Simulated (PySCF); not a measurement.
Predicted microwave data (PySCF, PBE0-D3(BJ)/def2-SVP geometry optimisation, gas phase) for one isomer of C3H7ClSi:

| Property | Result |
| --- | --- |
| Rotational constants | A = 5979, B = 1520, C = 1312 MHz |
| Dipole components | \|μa\| = 1.09 D, \|μb\| = 0.66 D, \|μc\| = 0.94 D |
| Inertial defect | -31.59 u·Å² |
| κ | -0.91 |

Question: Which candidate fits, each taken in the one conformer that was computed?
A. `[CH2:1]=[CH:2][SiH2:3][CH2:4][Cl:5]` with C1–C2–Si3–C4 -126°, C2–Si3–C4–Cl5 -60°
B. `C[Si]1(Cl)CC1`

Answer: A. It is C=C[SiH2]CCl, a near-prolate asymmetric top, point group C1. The candidates at the same level (rigid rotor, commonest isotopes):

| SMILES | A (MHz) | B (MHz) | C (MHz) | μa (D) | μb (D) | μc (D) | Δ (u·Å²) | point group | rotor |
| --- | --- | --- | --- | --- | --- | --- | --- | --- | --- |
| C[Si]1(Cl)CC1 | 4018 | 2533 | 1806 | 1.33 | 1.26 | 0.00 | -45.40 | near Cs | asymmetric top |
| C=C[SiH2]CCl | 5979 | 1520 | 1312 | 1.09 | 0.66 | 0.94 | -31.59 | C1 | near-prolate asymmetric top |

`C[Si]1(Cl)CC1` has B 67 % too high. No structure here is proved a minimum.

Cost: of two timed runs behind this (PBE0-D3(BJ)/def2-SVP geometry optimisation; inputs of 12 atoms), the shorter took 22 s of wall time and the longer 44 s, on one thread of Arm Neoverse V2. The hosts were shared with other jobs, which can slow a run.
